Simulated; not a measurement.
`[CH3][SnH2][AlH2]` + `CCOC#N` → `CC[O][SnH2][CH3]` + `N#[C][AlH2]`  (formal exchange of groups at the Sn–Al bond)

Isolated molecules relaxed with PBE0-D4/def2-TZVP; ΔE leaves out vibrations. CCSD(T)/CBS adds triple-zeta CCSD(T) − MP2 to the extrapolated MP2 energy (def2 sets, frozen cores). This one scheme is used for every species. DFT in def2-TZVPP. B3LYP here is the variant with VWN-RPA as its local correlation; programs differ in this. def2 core potentials past Kr. For Sn outer-core shells are correlated without core-valence functions, which leaves a few kJ/mol of doubt a bond. Each species was taken in one conformer, which may not be the lowest.

```json
{"level": "PBE-D4", "ΔE (kJ/mol)": "-87.8", "difference from CCSD(T)/CBS": "41.5"}
{"level": "r2SCAN-D4", "ΔE (kJ/mol)": "-104.6", "difference from CCSD(T)/CBS": "24.7"}
{"level": "PBE0-D4", "ΔE (kJ/mol)": "-91.4", "difference from CCSD(T)/CBS": "37.9"}
{"level": "B3LYP-D4", "ΔE (kJ/mol)": "-111.6", "difference from CCSD(T)/CBS": "17.7"}
{"level": "ωB97X-V", "ΔE (kJ/mol)": "-115.5", "difference from CCSD(T)/CBS": "13.8"}
{"level": "ωB97M-V", "ΔE (kJ/mol)": "-119.2", "difference from CCSD(T)/CBS": "10.1"}
{"level": "B2PLYP", "ΔE (kJ/mol)": "-120.4", "difference from CCSD(T)/CBS": "8.9"}
{"level": "PBE", "ΔE (kJ/mol)": "-86.8", "difference from CCSD(T)/CBS": "42.5"}
{"level": "r2SCAN", "ΔE (kJ/mol)": "-104.2", "difference from CCSD(T)/CBS": "25.1"}
{"level": "PBE0", "ΔE (kJ/mol)": "-90.5", "difference from CCSD(T)/CBS": "38.8"}
{"level": "B3LYP", "ΔE (kJ/mol)": "-109.8", "difference from CCSD(T)/CBS": "19.5"}
{"level": "HF/def2-TZVPP", "ΔE (kJ/mol)": "-125.7", "difference from CCSD(T)/CBS": "3.6"}
{"level": "MP2/def2-TZVPP", "ΔE (kJ/mol)": "-130.1", "difference from CCSD(T)/CBS": "-0.8"}
{"level": "SCS-MP2/def2-TZVPP", "ΔE (kJ/mol)": "-134.1", "difference from CCSD(T)/CBS": "-4.8"}
{"level": "CCSD/def2-TZVPP", "ΔE (kJ/mol)": "-124.3", "difference from CCSD(T)/CBS": "5.0"}
{"level": "CCSD(T)/def2-TZVPP", "ΔE (kJ/mol)": "-123.4", "difference from CCSD(T)/CBS": "5.9"}
{"level": "HF/def2-QZVPP", "ΔE (kJ/mol)": "-128.7", "difference from CCSD(T)/CBS": "0.6"}
{"level": "MP2/def2-QZVPP", "ΔE (kJ/mol)": "-134.6", "difference from CCSD(T)/CBS": "-5.3"}
{"level": "SCS-MP2/def2-QZVPP", "ΔE (kJ/mol)": "-138.4", "difference from CCSD(T)/CBS": "-9.1"}
{"level": "HF/CBS(def2)", "ΔE (kJ/mol)": "-129.2", "difference from CCSD(T)/CBS": "0.1"}
{"level": "MP2/CBS(def2)", "ΔE (kJ/mol)": "-136.1", "difference from CCSD(T)/CBS": "-6.8"}
{"level": "CCSD/CBS(def2)", "ΔE (kJ/mol)": "-130.2", "difference from CCSD(T)/CBS": "-0.9"}
{"level": "CCSD(T)/CBS", "ΔE (kJ/mol)": "-129.3", "difference from CCSD(T)/CBS": "0"}
```

Largest T1 diagnostic among the species: 0.013.

From PBE to PBE0 (25 % exact exchange), in def2-TZVPP and without D4, ΔE moves by −3.8 kJ/mol.

CCSD(T)/CBS has its own doubt, a few kJ/mol and more with outer-core shells, so smaller differences from it don't rank the levels.

Wall-clock times of runs on species here (5 to 15 atoms): PBE-D4/def2-TZVPP single point (4 runs), 1 to 16 s each on 2 threads, plus one NVIDIA H100 GPU for one of the runs; B97M-V/def2-TZVPP single point (3 runs), 2.2 to 15 s each on 2 threads; r2SCAN-D4/def2-TZVPP single point (4 runs), 1.7 to 20 s each on 2 threads, plus one NVIDIA H100 GPU for one of the runs; MP2/def2-QZVPP single point (3 runs), 10 to 25 s each on 2 threads, plus one NVIDIA H100 GPU for one of the runs; PBE0-D4/def2-TZVP relaxation (4 runs), 7.5 s to 2.5 min each on 2 threads, plus one NVIDIA H100 GPU for one of the runs; PBE0-D4/def2-TZVP vibrational analysis (3 runs), 61 s to 2.8 min each on 2 threads. They ran on various AMD EPYC and Arm Neoverse processors (where recorded). Some hosts and some GPUs were shared with other jobs. The program was a development build.
